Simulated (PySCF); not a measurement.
Stepwise substitution at one centre (Ge OCH3-SH). Isolated molecules, 0 K electronic values unless said otherwise. One relaxed conformer stands for each flexible species; it need not be the lowest. Strings in code marks are SMILES.

Calculation: B3LYP-D3(BJ)/def2-TZVP // PBE0-D4/def2-SVP run with PySCF. B3LYP has the VWN-RPA correlation part, as in Gaussian. Excitations are Tamm–Dancoff values on a coarser integration grid. The basis has no diffuse functions, so Rydberg states are missing or too high.

```
species                                                  S1 oscillator strength  S1–T1 gap (TDA) (eV)
-------------------------------------------------------  ----------------------  --------------------
0 of 4 OCH3 replaced by SH                                                    …                     …
1 of 4 OCH3 replaced by SH (`C[O][Ge]([SH])([O]C)[O]C`)                   0.013                  0.46
2 of 4 OCH3 replaced by SH                                                0.019                  0.45
3 of 4 OCH3 replaced by SH (`C[O][Ge]([SH])([SH])[SH]`)                   0.016                  0.43
4 of 4 OCH3 replaced by SH (`[SH][Ge]([SH])([SH])[SH]`)                   0.015                  0.40
```

Task: Complete the blanks.

Result: 
- 0 of 4 OCH3 replaced by SH, S1 oscillator strength: 0.014
- 0 of 4 OCH3 replaced by SH, S1–T1 gap (TDA) (eV): 0.41
